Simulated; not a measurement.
Species: Ts. Configuration: [Rn] 5f14 6d10 7p5 6f2 (a chosen configuration; the ground configuration is not known).

Method: scalar-relativistic Kohn-Sham, TASK exchange with Perdew-Wang LDA correlation, spin-unpolarised, spherical densities, finite nucleus; meta-GGA in the generalised Kohn-Sham scheme; Fermi nuclear charge, rms radius 6.13 fm (estimated from 0.836 A^(1/3) + 0.57 fm); computed with a radial shooting solver on a logarithmic mesh with Libxc functionals.

Energy parts (hartree):
total: -52892.5397
kinetic: 73123.8254
electron-nucleus: -143678.5054
Hartree: 18397.7804
exchange-correlation: -735.6401

Orbitals (lengths in bohr, moments of r in powers of bohr; r(max) is where P^2 peaks; r(90%) holds 90 % of the orbital's charge):
orbital  occ.  eigenvalue (hartree)       <r>   <1/r>    r(max)  r(90%)
1s          2             -7995.021  0.008966   211.8  0.004617  0.0173
2s          2             -1668.663   0.03774   49.94   0.03127  0.0601
2p          6             -1209.805   0.03922   33.37   0.02996  0.0647
3s          2             -453.9457   0.09924   17.52   0.09151   0.147
3p          6             -332.1580    0.1106   13.09    0.1018   0.166
3d         10             -265.0269    0.1026   11.66   0.08484   0.159
4s          2             -133.9676    0.2116   7.617    0.2034   0.303
4p          6             -94.55277    0.2416   5.991    0.2319   0.348
4d         10             -68.99530    0.2500   5.325    0.2351   0.368
4f         14             -46.15694    0.2362   4.944    0.1973   0.358
5s          2             -37.33296    0.4150   3.620    0.4036   0.583
5p          6             -24.04313    0.4862   2.890    0.4689   0.687
5d         10             -14.51469    0.5447   2.477    0.5140   0.782
6s          2              -8.42143    0.8234   1.698    0.7844    1.15
5f         14              -5.87832    0.6254   2.069    0.5552   0.932
6p          6              -4.54541     1.024   1.303    0.9545    1.45
6d         10              -1.77428     1.328  0.9822     1.171    1.93
7p          5              -0.65931     2.472  0.5121     2.227    3.53
6f          2              -0.01025     11.67  0.1232     11.67    18.1

The highest occupied level is 6f at -0.279 eV. Summed over all electrons, <r^2> = 403.3 bohr^2, which gives a Langevin (diamagnetic) susceptibility term of -319 x 10^-6 cm^3/mol. The electron density at the nucleus is 6.567e+07 e/bohr^3 (large components only).

Empty levels of this run are not shown, since the potential may be unsettled where no density lies.

The calculation behind this needed 0.23 s (wall time) on one thread (processor not recorded).
